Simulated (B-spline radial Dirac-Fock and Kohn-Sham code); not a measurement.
# How core holes in Ts decay

System: neutral tennessine, configuration 1s2 2s2 2p6 3s2 3p6 3d10 4s2 4p6 4d10 4f14 5s2 5p6 5d10 5f14 6s2 6p6 6d10 7s2 7p5 (predicted ground configuration).

Input of the calculation (task.json; shells as n, l, electrons):

```json
{"items": [{
  "Z": 117,
  "q": 0,
  "cfg": [[1, 0, 2], [2, 0, 2], [2, 1, 6], [3, 0, 2], [3, 1, 6], [3, 2, 10], [4, 0, 2], [4, 1, 6], [4, 2, 10], [4, 3, 14], [5, 0, 2], [5, 1, 6], [5, 2, 10], [5, 3, 14], [6, 0, 2], [6, 1, 6], [6, 2, 10], [7, 0, 2], [7, 1, 5]],
  "A": 294,
  "rrms": 6.1289,
  "do": ["binding", "quiet", "decay"],
  "holes": ["K", "L1", "L2", "L3", "M1", "M2", "M3", "M4", "M5", "N1", "N2", "N3", "N4", "N5", "N6", "N7"]
}]}
```

Command: `python xray_run.py task.json out`

Calculated with a radial atomic solver, using a relativistic independent-particle model: LDA orbitals of the hole state, radiative multipoles to third order, Auger rates from the Coulomb interaction with a continuum orbital, Dirac-Fock energies.

Partial widths are in eV. Coster-Kronig decay leaves a hole in the same principal shell; its rates are the weakest part of the model, often 1.5 to 2.5 times too large and more for N holes. Holes without an open Auger channel, or with an unreliable SCF state, are not listed.

```
 hole  radiative  Auger  Coster-Kronig  total  fluorescence yield  lifetime (fs)
   1s        230   4.14              0    234               0.982        0.00281
   2s       9.75   2.72           11.0   23.5               0.415         0.0280
2p1/2       14.0   3.27           3.99   21.3               0.658         0.0309
2p3/2       10.9   6.39              0   17.3               0.630         0.0380
   3s      0.664   2.29           18.8   21.8              0.0305         0.0302
3p1/2      0.568   2.31           14.6   17.4              0.0325         0.0377
3p3/2      0.596   4.33           22.1   27.1                   ?              ?
3d3/2      0.849   5.86          0.809   7.52               0.113         0.0876
3d5/2      0.751   6.33              0   7.08               0.106         0.0929
   4s     0.0667   1.04           15.8   16.9             0.00395         0.0390
4p1/2     0.0696   1.11           29.3   30.5             0.00229         0.0216
4p3/2     0.0367   1.45           10.6   12.1             0.00304         0.0545
4d3/2     0.0276   1.72           5.97   7.72             0.00357         0.0852
4d5/2     0.0224   1.90           5.80   7.72             0.00290         0.0852
4f5/2    0.00111   1.64        0.00280   1.64            0.000680          0.401
4f7/2   0.000927   1.86              0   1.86            0.000499          0.354
```

Q: What are the fluorescence yield and the lifetime of the 3p3/2 hole?

A: The yield is the radiative width over the total, 0.0220, and the lifetime is ħ/Γ = 0.0243 fs.
